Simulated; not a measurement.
The silver ion Ag2.5+, configuration [Kr] 4d(up 4.5, down 4) (fractional occupations, a model configuration).

All-electron calculation, scalar-relativistic Kohn-Sham, SCAN, spin-polarised, spherical densities, finite nucleus; meta-GGA in the generalised Kohn-Sham scheme; Fermi nuclear charge, rms radius 4.5454 fm. Program: a radial shooting solver on a logarithmic mesh with Libxc functionals.

Energy parts (eV):
part                       energy
total                 -144637.793
kinetic                150267.150
electron-nucleus      -348258.325
Hartree                 57409.951
exchange-correlation    -4056.569

Orbitals (lengths in bohr, moments of r in powers of bohr; r(max) is where P^2 peaks; r(90%) holds 90 % of the orbital's charge):
orbital,occ.,eigenvalue (eV),r(max),r(90%),<r^4>
1s up,1,-25410.20,0.02016,0.0558,4.459e-06
1s down,1,-25410.20,0.02016,0.0558,4.459e-06
2s up,1,-3783.051,0.1138,0.208,0.0007910
2s down,1,-3782.941,0.1138,0.208,0.0007910
2p up,3,-3392.947,0.09118,0.192,0.0005687
2p down,3,-3392.858,0.09118,0.192,0.0005687
3s up,1,-725.0251,0.3320,0.541,0.03663
3s down,1,-724.9789,0.3320,0.541,0.03663
3p up,3,-595.7154,0.3255,0.552,0.03938
3p down,3,-595.6574,0.3256,0.552,0.03937
3d up,5,-392.7825,0.2743,0.547,0.03806
3d down,5,-392.6771,0.2744,0.547,0.03804
4s up,1,-128.6581,0.8243,1.32,1.316
4s down,1,-128.1428,0.8239,1.32,1.315
4p up,3,-90.9236,0.8766,1.46,1.975
4p down,3,-90.3918,0.8762,1.46,1.976
4d up,4.5,-36.5963,1.016,1.98,6.699
4d down,4,-36.0939,1.016,1.99,6.809

The highest occupied level is 4d down at -36.094 eV. Summed over all electrons, <r^2> = 27.78 bohr^2, which gives a Langevin (diamagnetic) susceptibility term of -22 x 10^-6 cm^3/mol.

The calculation behind this took 0.42 s (wall time) on one thread (processor not recorded).
